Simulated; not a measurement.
The same redistribution along the group B, Al, Ga.

Isolated molecules relaxed with PBE0-D4/def2-TZVP; ΔE leaves out vibrations. CCSD(T)/CBS is the MP2 limit (def2-TZVPP, def2-QZVPP) plus CCSD(T) − MP2 in def2-TZVPP, frozen cores. For Ga, Se outer-core shells are correlated without core-valence functions, which leaves a few kJ/mol of doubt a bond. Scalar relativity is left out up to krypton. Each species was taken in one conformer, which may not be the lowest.

Problem. Order these by ΔE at CCSD(T)/CBS, lowest first. (An estimate is asked.)
A. `[NH2][AlH][SeH]` + `OCO[SiH3]` → `[AlH2][SeH]` + `NC(O)O[SiH3]`
B. `NB[SeH]` + `OCO[SiH3]` → `B[SeH]` + `NC(O)O[SiH3]`
C. `[NH2][GaH][SeH]` + `OCO[SiH3]` → `[GaH2][SeH]` + `NC(O)O[SiH3]`

Solution. C (+66.7 kJ/mol), A (+114.1 kJ/mol), B (+130.9 kJ/mol).

Largest T1 diagnostic: 0.013, for `B[SeH]`.

Wall time of a run on species here: CCSD(T)/def2-QZVPP single point, 3.2 min. It ran on 2 threads (processor not recorded). Development build of the program.
